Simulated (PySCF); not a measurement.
# Potential energy of ThF along the bond

Set-up: PySCF, spin-free X2C with a Gaussian nucleus, basis sets Th ANO-RCC-VDZP, F ANO-RCC-VDZP. Energies in eV from Th (6d2 7s2) + F in their ground configurations at the same level. State: doublet, about 0.2 electrons in the 5f shell (Mulliken).

All columns are PBE. A positive dipole means Th(−)F(+).

| R (Å) | E (eV) | μ (D) | Mulliken charge on Th (basis-dependent) | HOMO (eV) | LUMO (eV) | Mayer bond order | ⟨S²⟩ |
| --- | --- | --- | --- | --- | --- | --- | --- |
| 1.762 | -5.662 | -0.19 | 0.10 | -3.09 | -2.55 | 1.50 | 0.77 |
| 1.844 | -6.494 | -0.67 | 0.18 | -3.22 | -2.68 | 1.40 | 0.77 |
| 1.926 | -6.950 | -1.11 | 0.24 | -3.36 | -2.81 | 1.31 | 0.77 |
| 1.988 | -7.112 | -1.43 | 0.28 | -3.46 | -2.91 | 1.25 | 0.78 |
| 2.049 | -7.161 | -1.74 | 0.32 | -3.56 | -3.01 | 1.20 | 0.78 |
| 2.111 | -7.123 | -2.04 | 0.35 | -3.66 | -3.11 | 1.15 | 0.79 |
| 2.192 | -6.974 | -2.42 | 0.38 | -3.79 | -3.24 | 1.09 | 0.79 |
| 2.295 | -6.683 | -2.88 | 0.42 | -3.94 | -3.40 | 1.03 | 0.81 |
| 2.418 | -6.251 | -3.41 | 0.46 | -4.12 | -3.58 | 0.97 | 0.83 |
| 2.582 | -5.624 | -4.08 | 0.50 | -4.35 | -3.81 | 0.90 | 0.88 |

A fit through these points gives, at Re = 2.050 Å, μ = -1.74 D and dμ/dR = -4.92 D/Å; the reduced mass is 17.56 u.

How strong is the fundamental in the double-harmonic approximation, I = 42.26·(dμ/dR)²/μred km/mol?

I = 42.26·(-4.92)²/17.56 = 58.3 km/mol at PBE.

⟨S²⟩ of the unrestricted solution departs from its pure value on part of the curve, where spin states mix. These are scalar-relativistic numbers at best; spin–orbit coupling would shift them, the dissociation energy most. The state is the lowest single determinant that the PBE0 search found; with open d or f shells the true ground state can be another one.
